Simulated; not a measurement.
The numbers below are computed, except where a source is named.
Problem. The mean radii <r> (bohr) of the occupied orbitals of an atom or ion are listed with their occupations. Code: a radial shooting solver on a logarithmic mesh with Libxc functionals. Model: Dirac Kohn-Sham, PBE, spin-unpolarised, spherical densities, finite nucleus; Fermi nuclear charge, rms radius of each element as measured or else 0.836 A^(1/3) + 0.57 fm.

| orbital | occ. | <r> |
|---|---|---|
| 1s1/2 | 2 | 0.01281 |
| 2s1/2 | 2 | 0.05290 |
| 2p1/2 | 2 | 0.04254 |
| 2p3/2 | 4 | 0.05333 |
| 3s1/2 | 2 | 0.1380 |
| 3p1/2 | 2 | 0.1292 |
| 3p3/2 | 4 | 0.1486 |
| 3d3/2 | 4 | 0.1278 |
| 3d5/2 | 6 | 0.1334 |
| 4s1/2 | 2 | 0.2987 |
| 4p1/2 | 2 | 0.2961 |
| 4p3/2 | 4 | 0.3337 |
| 4d3/2 | 4 | 0.3287 |
| 4d5/2 | 6 | 0.3397 |
| 4f5/2 | 6 | 0.3250 |
| 4f7/2 | 8 | 0.3303 |
| 5s1/2 | 2 | 0.6143 |
| 5p1/2 | 2 | 0.6354 |
| 5p3/2 | 4 | 0.7151 |
| 5d3/2 | 4 | 0.7901 |
| 5d5/2 | 6 | 0.8178 |
| 6s1/2 | 2 | 1.346 |
| 6p1/2 | 2 | 1.490 |
| 6p3/2 | 4 | 1.720 |
| 5f5/2 | 6 | 1.191 |
| 5f7/2 | 1 | 1.224 |

Name the element and its charge. Open shells, if any, fill j = l - 1/2 first.

Solution. Z = 96, curium, charge +3: Cm3+ in [Rn] 5f7. The 1s radius gives Z: for a bare nucleus <r> = (2 gamma + 1)/(2Z) with gamma = sqrt(1 - (Z/c)^2), 0.01264 bohr for Z = 96, and screening makes it slightly larger (0.01281 here). The occupations add up to 93, and the charge is Z minus that.

The run behind this took 0.26 s on one thread (processor not recorded).
